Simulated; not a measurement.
Input (RI-MP2/def2-QZVPPD): A basis named .json is the Basis Set Exchange file of that set.

Input:
```yaml
crystal:
  periodic: [false, false, false]
  atoms:
    - {symbol: Si, position_ang: [-0.00000000, -0.00000000, -1.08888770]}
    - {symbol: S, position_ang: [0.00000000, 0.00000000, 0.95277674]}
basis:
  gaussian:
    orbitals: def2-QZVPPD.json
    fitting: {mean_field: def2-universal-jkfit, correlation: def2-QZVPPD-RIFIT.json}
total_charge: -1
magnetization: {spin_polarized: true, initial_magnetization: 1}
correlation: {method: mp2, electrons: outside_noble_gas}
```

Output:

```
WARN dft: RAYON_NUM_THREADS=1 ignored (pool sized by the plan → 1); use --threads N
Functional definition: HF
integrals: 0.07 GiB planned
256 factors; integrals over basis functions are off by at most 1.3e0 eV
366 factors; integrals over basis functions are off by at most 6.6e-1 eV
mean field: 0.29 GiB planned
mean field evaluation 1: about -18680.1663 eV, gradient 9.1e0 eV
mean field evaluation 2: about -18680.9490 eV, gradient 5.2e0 eV
mean field evaluation 4: about -18681.1761 eV, gradient 7.2e-1 eV
mean field evaluation 8: about -18681.2053 eV, gradient 4.7e-5 eV
mean field evaluation 16: about -18680.9783 eV, gradient 1.5e0 eV
mean field evaluation 32: about -18681.1650 eV, gradient 1.2e0 eV
mean field -18681.20526122 eV, -686.5216307740 hartree, gradient 1.6e-6 eV, S^2 0.776090; 6 other end points of the search recorded, 0 dependent functions left out
10 core orbitals not correlated
reference -18681.20526122 eV, -686.5216307740 hartree; 6, 5 occupied and 139, 140 virtual orbitals, 366 factors
second order -7.87861486 eV of doubles, -0.00000000 eV of singles
Total energy: -18689.08387607 eV, -686.8111645296 hartree
```
